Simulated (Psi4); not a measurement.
Cl₃Y (SMILES [Cl][Y]([Cl])[Cl]), singlet, geometry from GFN2-xTB (such geometries of metal compounds can be far from the true shape) (core potentials on Y); HF/def2-SVP (Psi4).

Starting point, a job that works:

Psi4 was given this input:
```
memory 2 GB

molecule {
0 1
Y     0.23273299    0.60598762    0.37640734
Cl    1.71306890   -0.82911873   -0.86829729
Cl   -0.87640660   -1.25795858    1.42317771
Cl   -1.37057916    0.69687040   -1.41840315
}

set {
  basis def2-svp
}

energy('scf')
print_variables()
```

It converges to -1416.20464 Eh.

Edit:
```diff
 set {
-  basis def2-svp
+  basis 6-311g**
 }
```

**Question.** Predict the outcome of the edited job.

**Answer.** 6-311G** has no functions for one of the elements. The program stops before any SCF cycle: `psi4.driver.qcdb.exceptions.BasisSetNotFound: BasisSet::construct: Unable to find a basis set for atom 1 for key BASIS among:`.

Edit:
```diff
   basis def2-svp
+  docc [46, 1]
 }
```

**Question.** What does the program do after this edit?

**Answer.** docc doesn't fit the electrons and irreps. The program stops before any SCF cycle: `Fatal Error: Input DOCC array has the wrong dimensions`.

Edit:
```diff
-Cl   -1.37057916    0.69687040   -1.41840315
+Cl   -0.00776383    0.61962004    0.10718577
 }
```

**Question.** Predict the outcome of the edited job.

**Answer.** Atom 4 was placed far too close to atom 1. The run ends without an error, but with the wrong result: -1309.11786 Eh against -1416.20464 Eh for the correct input (107.09 Eh). Signs: nuclear repulsion 524.74 Eh in place of 254.94 Eh.

Edit:
```diff
   basis def2-svp
+  max_iter df
 }
```

**Question.** Predict the outcome of the edited job.

**Answer.** An option was typed that Psi4 doesn't have. The program stops before any SCF cycle: `Fatal Error: MAX_ITER is not a valid option.`.

Edit:
```diff
+units bohr
 }
```

**Question.** Predict the outcome of the edited job.

**Answer.** Units bohr was typed over coordinates in ångström. The run ends without an error, but with the wrong result: -1410.13857 Eh against -1416.20464 Eh for the correct input (6.07 Eh). Signs: nuclear repulsion 481.77 Eh in place of 254.94 Eh.
